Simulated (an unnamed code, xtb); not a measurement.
One start relaxed at several levels (xtb for GFN2-xTB, else the unnamed code in def2-TZVPD; correlated levels with the program's default frozen cores; the unnamed code runs restricted): [BeF3]−, start shape: trigonal planar.

```xyz
4

Be     0.0000     0.0000     0.0000
F     -0.0785     1.0943    -1.0045
F     -1.1840    -0.3252     0.8396
F      1.2625    -0.7691     0.1648
```
Charge -1, spin multiplicity 1.

MP2 started from a stationary point reached with B3LYP (VWN5)-D3(BJ)/def2-TZVPD. Bonds are judged by distance (1.2 times the sum of covalent radii, 1.32 for bridging hydrogen, 1.5 where pieces are held stiffly; atoms across a flat four-ring of two O, N, S or halogen bridges, and doubly bridged s-block atoms, are not joined).

```json
[
 {"level": "GFN2-xTB", "first stationary point": "minimum", "lowering from it (kcal/mol)": "0.0", "final structure": "same bonds, trigonal planar", "point group": "D3h", "Be–F bonds (Å)": "1.468", "lowest mode (cm⁻¹)": "255", "rough cost (core-s, shared machine)": "-"},
 {"level": "B3LYP (VWN5)-D3(BJ)", "first stationary point": "minimum", "lowering from it (kcal/mol)": "0.0", "final structure": "same bonds, trigonal planar", "point group": "D3h", "Be–F bonds (Å)": "1.479", "lowest mode (cm⁻¹)": "316", "rough cost (core-s, shared machine)": "30"},
 {"level": "MP2", "first stationary point": "minimum", "lowering from it (kcal/mol)": "0.0", "final structure": "same bonds, trigonal planar", "point group": "D3h", "Be–F bonds (Å)": "?", "lowest mode (cm⁻¹)": "?", "rough cost (core-s, shared machine)": "100 (from a pre-relaxed start)"}
]
```

Task: Estimate the withheld MP2 entries.

Result: 
- MP2, Be–F bonds (Å): 1.485
- MP2, lowest mode (cm⁻¹): 318

MP2: Frozen core orbitals: 3, fewer than the noble-gas cores hold.
